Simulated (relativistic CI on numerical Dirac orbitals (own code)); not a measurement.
# Level scheme of Cn¹¹¹⁺

Method of calculation: Dirac equation for one electron, model QED (radiative potential, 1s self-energy scaled to tabulated hydrogen-like ionisation energies) (own radial code, finite nucleus).

CI space: 1s, 2s, 2p, 3s, 3p, 3d, 4s, 4p, 4d, 4f, 5s, 5p, 5d, 5f, 5g, 6s, 6p, 6d. Levels of other configurations are missing.

The lowest level is 1s 2S_1/2, with 100 % of that term; Hund's rules for 1s give 2S with J = 1/2, in agreement.

```csv
No.,Configuration,Term,J,E (10³ cm⁻¹),%,Landé g,Lifetime (s)
1,1s,2S,1/2,0,100,1.448,
2,2p,2P°,1/2,1267010,100,0.517,9.58e-18
3,2s,2S,1/2,1270137,100,1.855,
4,2p,2P°,3/2,1368971,100,1.241,1.25e-17
5,3p,2P°,1/2,1535950,100,0.604,3.83e-17
6,3s,2S,1/2,1536855,100,1.940,2.58e-16
7,3d,2D,3/2,1566266,100,0.758,7.27e-17
8,3p,2P°,3/2,1566329,100,1.292,3.88e-17
9,3d,2D,5/2,1572698,100,1.162,9.36e-17
10,4p,2P°,1/2,1625125,100,0.632,9.63e-17
11,4s,2S,1/2,1625489,100,1.969,4.44e-16
12,4d,2D,3/2,1637619,100,0.776,1.62e-16
13,4p,2P°,3/2,1637644,100,1.311,8.89e-17
14,4f,2F°,5/2,1640363,100,0.835,4.05e-16
15,4d,2D,5/2,1640372,100,1.178,2.11e-16
16,4f,2F°,7/2,1641631,100,1.122,4.41e-16
17,5p,2P°,1/2,1664449,100,0.645,1.94e-16
18,5s,2S,1/2,1664628,100,1.982,7.67e-16
19,5d,2D,3/2,1670706,100,0.785,3.07e-16
20,5p,2P°,3/2,1670719,100,1.319,1.71e-16
21,5f,2F°,5/2,1672113,100,0.843,7.63e-16
22,5d,2D,5/2,1672118,100,1.186,4.01e-16
23,5g,2G,7/2,1672766,100,0.875,1.39e-15
24,5f,2F°,7/2,1672767,100,1.129,8.35e-16
25,5g,2G,9/2,1673146,100,1.098,1.45e-15
26,6p,2P°,1/2,1685050,100,0.652,3.43e-16
27,6s,2S,1/2,1685150,100,1.988,1.25e-15
28,6d,2D,3/2,1688607,100,0.789,5.22e-16
29,6p,2P°,3/2,1688614,100,1.324,2.93e-16
30,6d,2D,5/2,1689422,100,1.191,6.81e-16
```

Energies count from the lowest computed level; ° marks odd parity; lifetimes are radiative, by E1, M1, E2, M2 decay to levels of this space only; some are left blank where a channel outside the calculation adds to the decay or the decay crosses a small, uncertain gap.

Run time: a run of the calculation behind this took 0.98 s of wall time on one thread (processor not recorded).
